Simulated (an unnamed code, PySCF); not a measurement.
Species: C2HClF3, charge 0, multiplicity 2. It need not be the lowest isomer of its formula. 
Geometry from a B3LYP-D3(BJ)/def2-TZVP (unnamed code) optimisation:
```xyz
7

C     -0.7386    -0.3504    -0.4490
C      0.7112    -0.2614    -0.1418
F      1.2192     0.9650    -0.3855
F      1.3852    -1.1440    -0.9025
F      0.9865    -0.5386     1.1506
Cl    -1.8261     0.6583     0.3499
H     -1.1092    -1.0622    -1.1675
```
Charge 0, spin multiplicity 2.

Total electronic energies in hartree. Cores are frozen in the correlated levels unless marked. UHF or UKS for open shells. Spin-orbit coupling is left out. Non-relativistic. CBS marks a two-point X^-3 extrapolation of the correlation energy; Hartree-Fock from the larger set. [CCSD(T)-MP2]/basis is that difference in the basis named.

| level | program | energy (Eh) |
|---|---|---|
| BLYP/def2-TZVPD | unnamed code | -836.62222 |
| PBE0/6-31G* | unnamed code | -835.94758 |
| BHLYP-D3(BJ)/def2-TZVPD | unnamed code + dftd3 | -836.52298 |
| TPSSh/def2-TZVPD | PySCF | -836.68041 |
| r2SCAN0/def2-TZVPD | unnamed code | -836.43014 |
| CAM-B3LYP-D3(BJ)/def2-TZVPD | unnamed code + dftd3 | -836.58743 |
| SCS-MP2/cc-pV(D+d)Z | unnamed code | -835.01770 |
| RI-MP2/CBS(cc-pV(T+d)Z,cc-pV(Q+d)Z)+[CCSD(T)-MP2]/cc-pV(D+d)Z | unnamed code | -835.7678 |
| RI-MP2/CBS(cc-pV(T+d)Z,cc-pV(Q+d)Z)+[CCSD(T)-MP2]/cc-pV(T+d)Z | unnamed code | -835.7833 |

Totals of different functionals don't rank their quality; only differences between species are comparable.
